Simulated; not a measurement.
Ru, configuration [Kr] 4d7 5s1.

Calculated with a radial shooting solver on a logarithmic mesh with Libxc functionals: scalar-relativistic Kohn-Sham, r2SCAN, spin-unpolarised, spherical densities, finite nucleus; meta-GGA in the generalised Kohn-Sham scheme; Fermi nuclear charge, rms radius 4.4809 fm.

Energy parts (Ry):
part                        energy
total                  -9062.59222
kinetic                 9371.66824
electron-nucleus      -21861.17426
Hartree                 3694.56625
exchange-correlation    -267.65245

Orbitals (lengths in bohr, moments of r in powers of bohr; r(90%) holds 90 % of the orbital's charge):
orbital,occ.,eigenvalue (Ry),<r^4>,<r>,r(90%),<r^2>
1s,2,-1615.739,5.921e-06,0.03344,0.0599,0.001510
2s,2,-233.2641,0.001076,0.1456,0.225,0.02499
2p,6,-208.7174,0.0007725,0.1270,0.207,0.01970
3s,2,-41.49137,0.05261,0.4017,0.592,0.1847
3p,6,-33.35084,0.05746,0.4024,0.606,0.1882
3d,10,-20.28926,0.05965,0.3841,0.611,0.1767
4s,2,-5.77376,2.131,1.023,1.49,1.186
4p,6,-3.51572,3.451,1.132,1.68,1.469
4d,7,-0.38740,30.78,1.694,2.79,3.602
5s,1,-0.30542,301.2,3.392,5.14,13.31

The highest occupied level is 5s at -4.156 eV. The density falls to 0.001 e/bohr^3 at r = 4.51 bohr.

The calculation behind this took 0.11 s of wall time on one thread (processor not recorded).
